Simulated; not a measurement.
The numbers below are computed, except where a source is named.
All-electron atom: Hs+ in [Rn] 5f13 6d6 7s2 (not the ground configuration).

Code: a radial shooting solver on a logarithmic mesh with Libxc functionals. Model: scalar-relativistic Kohn-Sham, r2SCAN, spin-polarised, spherical densities, finite nucleus; open shells are filled with parallel spins first (spin-orbit coupling, left out, can overturn this in heavy ions); meta-GGA in the generalised Kohn-Sham scheme; Fermi nuclear charge, rms radius 5.97 fm (estimated from 0.836 A^(1/3) + 0.57 fm).

Energy parts (hartree):
total: -42528.7470
kinetic: 54627.4529
electron-nucleus: -111791.7019
Hartree: 15270.8152
exchange-correlation: -635.3132

Orbitals (lengths in bohr, moments of r in powers of bohr; r(90%) holds 90 % of the orbital's charge):
\begin{tabular}{lrrrrr}
orbital & occ. & eigenvalue (hartree) & <1/r> & r(90%) & <r> \\ \hline
1s down & 1 & -6406.100 & 170.6 & 0.0199 & 0.01051 \\
1s up & 1 & -6406.100 & 170.6 & 0.0199 & 0.01051 \\
2s up & 1 & -1283.065 & 40.33 & 0.0696 & 0.04407 \\
2s down & 1 & -1283.058 & 40.33 & 0.0696 & 0.04407 \\
2p up & 3 & -988.6090 & 29.85 & 0.0717 & 0.04358 \\
2p down & 3 & -988.6026 & 29.85 & 0.0717 & 0.04358 \\
3s up & 1 & -341.3546 & 14.51 & 0.169 & 0.1146 \\
3s down & 1 & -341.3415 & 14.51 & 0.169 & 0.1146 \\
3p up & 3 & -262.1517 & 11.66 & 0.185 & 0.1231 \\
3p down & 3 & -262.1369 & 11.66 & 0.185 & 0.1231 \\
3d up & 5 & -210.0932 & 10.55 & 0.175 & 0.1133 \\
3d down & 5 & -210.0786 & 10.55 & 0.175 & 0.1133 \\
4s up & 1 & -96.10429 & 6.351 & 0.350 & 0.2448 \\
4s down & 1 & -96.09435 & 6.350 & 0.350 & 0.2448 \\
4p up & 3 & -70.37675 & 5.278 & 0.391 & 0.2716 \\
4p down & 3 & -70.37098 & 5.277 & 0.391 & 0.2716 \\
4d up & 5 & -50.45615 & 4.732 & 0.413 & 0.2806 \\
4d down & 5 & -50.44779 & 4.731 & 0.413 & 0.2806 \\
4f up & 7 & -31.42789 & 4.376 & 0.408 & 0.2679 \\
4f down & 7 & -31.41334 & 4.376 & 0.408 & 0.2679 \\
5s up & 1 & -24.36839 & 2.972 & 0.687 & 0.4889 \\
5s down & 1 & -24.32501 & 2.974 & 0.687 & 0.4887 \\
5p up & 3 & -15.96399 & 2.473 & 0.792 & 0.5601 \\
5p down & 3 & -15.91403 & 2.473 & 0.793 & 0.5601 \\
5d up & 5 & -8.82169 & 2.109 & 0.916 & 0.6350 \\
5d down & 5 & -8.77026 & 2.109 & 0.916 & 0.6349 \\
6s up & 1 & -4.46273 & 1.327 & 1.44 & 1.022 \\
6s down & 1 & -4.39437 & 1.336 & 1.43 & 1.016 \\
6p up & 3 & -2.29183 & 1.022 & 1.83 & 1.279 \\
5f up & 7 & -2.22257 & 1.649 & 1.20 & 0.7897 \\
6p down & 3 & -2.18515 & 1.035 & 1.81 & 1.266 \\
5f down & 6 & -2.16436 & 1.654 & 1.20 & 0.7865 \\
7s up & 1 & -0.63584 & 0.5113 & 3.59 & 2.495 \\
6d up & 5 & -0.61908 & 0.6902 & 2.79 & 1.857 \\
7s down & 1 & -0.55489 & 0.4769 & 3.82 & 2.640 \\
6d down & 1 & -0.49891 & 0.6754 & 2.94 & 1.920 \\
\end{tabular}

The highest occupied level is 6d down at -13.576 eV. The electron density at the nucleus is 2.82e+07 e/bohr^3 (large components only).

Run time: the run behind this needed 0.34 s on one thread (processor not recorded).
